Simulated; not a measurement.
Results of a calculation; reference values are marked as such.
I3+, 50 electrons, occupied as [Kr] 4d10 5s2 5p1.75 4f0.25 (fractional occupations, a model configuration). Level of theory: scalar-relativistic Kohn-Sham, PBEsol, spin-polarised, spherical densities, finite nucleus; open shells are filled with parallel spins first (spin-orbit coupling, left out, can overturn this in heavy ions); Fermi nuclear charge, rms radius 4.75 fm (a radial shooting solver on a logarithmic mesh with Libxc functionals).

Normalised radial functions P(r) = r R(r), r in bohr:

```
   r/bohr * 5s up, o 5p up (the largest magnitude, 0.872, reaches the edge; | marks zero, & curves that meet)
 0.003526                             o *
 0.004703                             o  *
 0.006323                             o  *
 0.008434                             |o  *
  0.01134                             |o  *
  0.01512                             |o  *
  0.02033                             | o*
  0.02712                             | *o
  0.03646                            *|   o
  0.04863                          *  |    o
  0.06486                       *     |    o
   0.0872                       *     |   o
   0.1163                          *  o
   0.1564                         o   |   *
   0.2086                     o       |        *
   0.2804                       o     |       *
    0.374                           * |o
   0.5028                 *           |         o
   0.6707                 *           |           o
   0.8945                             |* o
    1.203                 o           |                  *
    1.604      o                      |                          *
    2.157     o                       |                     *
    2.876              o              |          *
    3.867                       o     |  *
    5.158                            o|*
    6.934                             &
    9.249                             &
```

5s up: eigenvalue -47.522 eV, 4 radial nodes at r = 0.0338, 0.134, 0.358, 0.880 bohr, <r> = 1.83 bohr, 90 % of the charge inside 2.62 bohr. 5p up: eigenvalue -35.356 eV, 3 radial nodes at r = 0.119, 0.361, 0.953 bohr, <r> = 2.10 bohr, 90 % of the charge inside 3.03 bohr.

Timing: the run behind this needed 0.34 s of wall time on one thread (processor not recorded).
